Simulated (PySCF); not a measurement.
hydrogen atom (H), doublet; PySCF with PBE/cc-pVDZ, IEF-PCM(2-propanol).

Input for PySCF:
```python
from pyscf import gto, scf, dft, solvent

mol = gto.Mole()
mol.atom = '''
    H     0.000000    0.000000    0.000000
'''
mol.basis = 'cc-pvdz'
mol.charge = 0
mol.spin = 1
mol.verbose = 4
mol.build()

mf = dft.UKS(mol)
mf.xc = 'pbe'
mf = mf.PCM()
mf.with_solvent.method = 'IEF-PCM'
mf.with_solvent.eps = 19.264
mf.kernel()
mf.analyze()
```

It wrote (shortened; with no beta electron, the beta orbital energies are numerical artefacts of the PBE potential at zero beta density and have no physical meaning):

```
PySCF version 2.14.0

[INPUT] verbose = 4
[INPUT] num. atoms = 1
[INPUT] num. electrons = 1
[INPUT] charge = 0
[INPUT] spin (= nelec alpha-beta = 2S) = 1
[INPUT] symmetry False subgroup None
[INPUT] Mole.unit = angstrom
[INPUT] Symbol           X                Y                Z      unit          X                Y                Z       unit  Magmom
[INPUT]  1 H      0.000000000000   0.000000000000   0.000000000000 AA    0.000000000000   0.000000000000   0.000000000000 Bohr   0.0

nuclear repulsion = 0
number of shells = 3
number of NR pGTOs = 7
number of NR cGTOs = 5
basis = cc-pvdz
ecp = {}

******** <class 'pyscf.solvent._attach_solvent.PCMUKS'> ********
method = PCMUKS
initial guess = minao
damping factor = 0
level_shift factor = 0
DIIS = <class 'pyscf.scf.diis.CDIIS'>
diis_start_cycle = 1
diis_space = 8
diis_damp = 0
SCF conv_tol = 1e-09
SCF conv_tol_grad = None
SCF max_cycles = 50
direct_scf = True
direct_scf_tol = 1e-13
number electrons alpha = 1  beta = 0
XC library pyscf.dft.libxc version 7.1.2
    S. Lehtola, C. Steigemann, M. J. T. Oliveira, and M. A. L. Marques,  SoftwareX 7, 1–5 (2018)
XC functionals = pbe
    J. P. Perdew, K. Burke, and M. Ernzerhof,  Phys. Rev. Lett. 77, 3865 (1996)
    J. P. Perdew, K. Burke, and M. Ernzerhof,  Phys. Rev. Lett. 78, 1396 (1997)
    J. P. Perdew, K. Burke, and M. Ernzerhof,  Phys. Rev. Lett. 77, 3865 (1996)
    J. P. Perdew, K. Burke, and M. Ernzerhof,  Phys. Rev. Lett. 78, 1396 (1997)
radial grids:
    Treutler-Ahlrichs [JCP 102, 346 (1995); DOI:10.1063/1.469408] (M4) radial grids

becke partition: Becke, JCP 88, 2547 (1988); DOI:10.1063/1.454033
pruning grids: <function nwchem_prune>
grids dens level: 3
symmetrized grids: False
atomic radii adjust function: <function treutler_atomic_radii_adjust>
small_rho_cutoff = 0
******** <class 'pyscf.solvent.pcm.PCM'> (In testing) ********

WARN: PCM is an experimental feature. It is still in testing.
Features and APIs may be changed in the future.

lebedev_order = 29 (302 grids per sphere)
eps = 19.264
frozen = False
Set gradient conv threshold to 3.16228e-05
tot grids = 9808
PCM E_diel = -5.89001461299787e-05
Solvent Energy = -5.89001461299787e-05
init E= -0.446998057289279

PCM E_diel = -0.000179150046721797
Solvent Energy = -0.000179150046721797
cycle= 1 E= -0.496309378743774  delta_E= -0.0493  |g|= 0.0418  |ddm|= 0.46
PCM E_diel = -0.000106192663954816
Solvent Energy = -0.000106192663954816
cycle= 2 E= -0.498715095132203  delta_E= -0.00241  |g|= 0.00422  |ddm|= 0.124
PCM E_diel = -0.000111828168148797
Solvent Energy = -0.000111828168148797
cycle= 3 E= -0.4987395548286  delta_E= -2.45e-05  |g|= 4.55e-05  |ddm|= 0.0114
PCM E_diel = -0.000111800090740766
Solvent Energy = -0.000111800090740766
cycle= 4 E= -0.498739556837379  delta_E= -2.01e-09  |g|= 2.46e-05  |ddm|= 5.58e-05
PCM E_diel = -0.000111789639498053
Solvent Energy = -0.000111789639498053
cycle= 5 E= -0.498739557279532  delta_E= -4.42e-10  |g|= 1.68e-05  |ddm|= 2.08e-05
PCM E_diel = -0.000111764460650211
Solvent Energy = -0.000111764460650211
Extra cycle  E= -0.498739557663683  delta_E= -3.84e-10  |g|= 1.89e-06  |ddm|= 5.01e-05
converged SCF energy = -0.498739557663683  <S^2> = 0.75  2S+1 = 2
**** SCF Summaries ****
Total Energy =                          -0.498739557663683
Nuclear Repulsion Energy =               0.000000000000000
One-electron Energy =                   -0.499257873530591
Two-electron Energy =                    0.000630080327558
Two-electron Coulomb Energy =            0.310641088513027
DFT Exchange-Correlation Energy =       -0.310011008185468
**** MO energy ****
                             alpha | beta                alpha | beta
MO #1   energy= -0.266004639333609 | 4.6029687410019    occ= 1 | 0
MO #2   energy= 0.388238621311498  | 33.2905113261442   occ= 0 | 0
MO #3   energy= 1.1571267088173    | 33.2905114608388   occ= 0 | 0
MO #4   energy= 1.1571267088173    | 33.2905115604482   occ= 0 | 0
MO #5   energy= 1.1571267088173    | 46.4085514063484   occ= 0 | 0

To work with the spin densities directly, `use mulliken_meta_spin()` only printing them here.

 ** Mulliken spin pop alpha/beta on meta-lowdin orthogonal AOs **
 ** Mulliken Spin Density (per AO)  **
spin_pop of  0 H 1s        0.99409
spin_pop of  0 H 2s        0.00591
spin_pop of  0 H 2px       0.00000
spin_pop of  0 H 2py       0.00000
spin_pop of  0 H 2pz       0.00000
 ** Mulliken Spin Density (per atom)  **
spin density of  0 H =      1.00000
 ** Mulliken pop alpha/beta on meta-lowdin orthogonal AOs **
 ** Mulliken pop       alpha | beta **
pop of  0 H 1s        0.99409 | 0.00000
pop of  0 H 2s        0.00591 | 0.00000
pop of  0 H 2px       0.00000 | 0.00000
pop of  0 H 2py       0.00000 | 0.00000
pop of  0 H 2pz       0.00000 | 0.00000
In total             1.00000 | 0.00000
 ** Mulliken atomic charges   ( Nelec_alpha | Nelec_beta ) **
charge of  0H =      0.00000  (     1.00000      0.00000 )
Dipole moment(X, Y, Z, Debye):  0.00000,  0.00000,  0.00000
```
